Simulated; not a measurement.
Sn+, configuration [Kr] 4d10 5s2 5p1.

Method: scalar-relativistic Kohn-Sham, AM05, spin-polarised, spherical densities, point nucleus; open shells are filled with parallel spins first (spin-orbit coupling, left out, can overturn this in heavy ions); computed with a radial shooting solver on a logarithmic mesh with Libxc functionals.

Energy parts (hartree):
part                        energy
total                  -6171.85420
kinetic                 6442.66243
electron-nucleus      -14915.87719
Hartree                 2460.78590
exchange-correlation    -159.42533

Orbitals (lengths in bohr, moments of r in powers of bohr; r(90%) holds 90 % of the orbital's charge):
orbital,occ.,eigenvalue (hartree),r(90%),<r^4>,<r^2>
1s up,1,-1065.379,0.0522,3.415e-06,0.001144
1s down,1,-1065.379,0.0522,3.415e-06,0.001144
2s up,1,-161.1152,0.194,0.0005940,0.01860
2s down,1,-161.1149,0.194,0.0005940,0.01860
2p up,3,-144.7175,0.178,0.0004269,0.01468
2p down,3,-144.7170,0.178,0.0004269,0.01468
3s up,1,-31.30992,0.500,0.02659,0.1320
3s down,1,-31.30930,0.500,0.02658,0.1320
3p up,3,-25.95266,0.508,0.02811,0.1326
3p down,3,-25.95197,0.508,0.02811,0.1326
3d up,5,-17.69338,0.496,0.02555,0.1176
3d down,5,-17.69276,0.496,0.02554,0.1176
4s up,1,-5.20398,1.19,0.8592,0.7588
4s down,1,-5.20286,1.19,0.8584,0.7586
4p up,3,-3.58275,1.30,1.255,0.8979
4p down,3,-3.58152,1.30,1.251,0.8971
4d up,5,-1.24207,1.71,3.836,1.437
4d down,5,-1.23835,1.70,3.727,1.423
5s up,1,-0.66812,3.38,55.90,6.019
5s down,1,-0.63884,3.37,55.64,5.969
5p up,1,-0.38980,4.27,142.3,9.422
5p down,0,-0.35796,4.37,156.0,9.727

The highest occupied level is 5p up at -10.607 eV. Spin moment in Bohr magnetons: 1. For comparison, the ionisation energy in NIST's Atomic Spectra Database is 14.633 eV (measured). In exact Kohn-Sham theory the highest level is minus the ionisation energy, but local and semilocal functionals leave it too shallow, through self-interaction and a potential that decays too fast; potentials with the right tail come closer. Summed over all electrons, <r^2> = 44.98 bohr^2, which gives a Langevin (diamagnetic) susceptibility term of -35.6 x 10^-6 cm^3/mol.

The calculation behind this took 0.33 s of wall time on one thread (processor not recorded).
